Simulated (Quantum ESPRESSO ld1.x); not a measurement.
ld1.x (Quantum ESPRESSO 7.5) input

```
 &input
    atom='Am',
    iswitch=1,
    rel=2,
    dft='PBESOL',
    config='[Rn] 5f4',
    rel_dist='energy',
    verbosity='high',
    lsmall=.true.,
    prefix='ld1',
    max_out_wfc=37,
    file_charge='ld1.rho',
 /
```

Command: `OMP_NUM_THREADS=1 ld1.x < ld1.in > ld1.out`

Output (excerpt):

```
     Program LD1 v.7.5 starts

     --------------------------- All-electron run ----------------------------

     dirac relativistic calculation

     atomic number is 95.00
     dft =PBESOL   lsd =0 sic =0 latt =0  beta=0.20 tr2=1.0E-14
     Exchange-correlation= PBESOL
                           (   1   4  10   8   0   0   0)
     mesh =2145 r(mesh) =  99.29777 a.u. xmin = -8.00 dx = 0.00800
     1 Ry =  13.60569312 eV, c = 137.03599908

     n l j   nl                  e(Ry)          e(Ha)          e(eV)
     Spin orbit split results
     1 0 0.5 1S 1( 2.00)   -9213.724734511   -4606.862367256-125359.1112575
     2 0 0.5 2S 1( 2.00)   -1745.577497647    -872.788748823 -23749.7917554
     2 1 0.5 2P 1( 2.00)   -1684.548531586    -842.274265793 -22919.4503715
     2 1 1.5 2P 1( 4.00)   -1354.059342903    -677.029671451 -18422.9158899
     3 0 0.5 3S 1( 2.00)    -448.559567165    -224.279783582  -6102.9638182
     3 1 0.5 3P 1( 2.00)    -420.925017928    -210.462508964  -5726.9766217
     3 1 1.5 3P 1( 4.00)    -344.127871963    -172.063935981  -4682.0982210
     4 0 0.5 4S 1( 2.00)    -119.774861297     -59.887430649  -1629.6200067
     4 1 0.5 4P 1( 2.00)    -107.233050723     -53.616525361  -1458.9799808
     4 1 1.5 4P 1( 4.00)     -86.872397107     -43.436198554  -1181.9591759
     3 2 1.5 3D 1( 4.00)    -301.129868937    -150.564934469  -4097.0805869
     3 2 2.5 3D 1( 6.00)    -285.848251791    -142.924125896  -3889.1635936
     5 0 0.5 5S 1( 2.00)     -30.462899218     -15.231449609   -414.4688584
     5 1 0.5 5P 1( 2.00)     -25.470899348     -12.735449674   -346.5492401
     5 1 1.5 5P 1( 4.00)     -20.425759637     -10.212879818   -277.9066174
     4 2 1.5 4D 1( 4.00)     -67.138463347     -33.569231674   -913.4653291
     4 2 2.5 4D 1( 6.00)     -63.437535039     -31.718767520   -863.1116342
     6 0 0.5 6S 1( 2.00)      -7.885454959      -3.942727479   -107.2870803
     5 2 1.5 5D 1( 4.00)     -13.130458267      -6.565229134   -178.6489857
     5 2 2.5 5D 1( 6.00)     -12.370204753      -6.185102376   -168.3052097
     4 3 2.5 4F 1( 6.00)     -37.460612350     -18.730306175   -509.6775958
     4 3 3.5 4F 1( 8.00)     -36.469034177     -18.234517088   -496.1864875
     6 1 0.5 6P 1( 2.00)      -6.324643980      -3.162321990    -86.0511651
     6 1 1.5 6P 1( 4.00)      -5.355859507      -2.677929754    -72.8701809
     5 3 2.5 5F 1( 4.00)      -4.506672549      -2.253336274    -61.3164037
     5 3 3.5 5F 1( 0.00)      -4.397833917      -2.198916958    -59.8355787
     Averaged results
     1 0     1S 1( 2.00)   -9213.724734511   -4606.862367256-125359.1112575
     2 0     2S 1( 2.00)   -1745.577497647    -872.788748823 -23749.7917554
     2 1     2P 1( 6.00)   -1464.222405797    -732.111202899 -19921.7607171
     3 0     3S 1( 2.00)    -448.559567165    -224.279783582  -6102.9638182
     3 1     3P 1( 6.00)    -369.726920618    -184.863460309  -5030.3910212
     4 0     4S 1( 2.00)    -119.774861297     -59.887430649  -1629.6200067
     4 1     4P 1( 6.00)     -93.659281646     -46.829640823  -1274.2994442
     3 2     3D 1(10.00)    -291.960898650    -145.980449325  -3972.3303909
     5 0     5S 1( 2.00)     -30.462899218     -15.231449609   -414.4688584
     5 1     5P 1( 6.00)     -22.107472874     -11.053736437   -300.7874916
     4 2     4D 1(10.00)     -64.917906362     -32.458953181   -883.2531122
     6 0     6S 1( 2.00)      -7.885454959      -3.942727479   -107.2870803
     5 2     5D 1(10.00)     -12.674306159      -6.337153079   -172.4427201
     4 3     4F 1(14.00)     -36.893996251     -18.446998125   -501.9683911
     6 1     6P 1( 6.00)      -5.678787665      -2.839393832    -77.2638423
     5 3     5F 1( 4.00)      -4.444479045      -2.222239522    -60.4702180

     final scf error:  7.1E-15 reached in  28 iterations

     Etot =  -61017.836483 Ry,  -30508.918241 Ha, -830189.958214 eV

     Ekin =   76325.373314 Ry,   38162.686657 Ha, 1038459.606814 eV
     Encl = -158585.698807 Ry,  -79292.849404 Ha,-2157668.351665 eV
     Eh   =   22240.251573 Ry,   11120.125786 Ha,  302594.037877 eV
     Exc  =    -997.762563 Ry,    -498.881281 Ha,  -13575.251238 eV
```

Run on one thread of a shared host, so times are rough (Intel(R) Xeon(R) Processor @ 2.60GHz): 0.89 s of CPU time, 0.95 s wall, 28 iterations on 2145 mesh points.
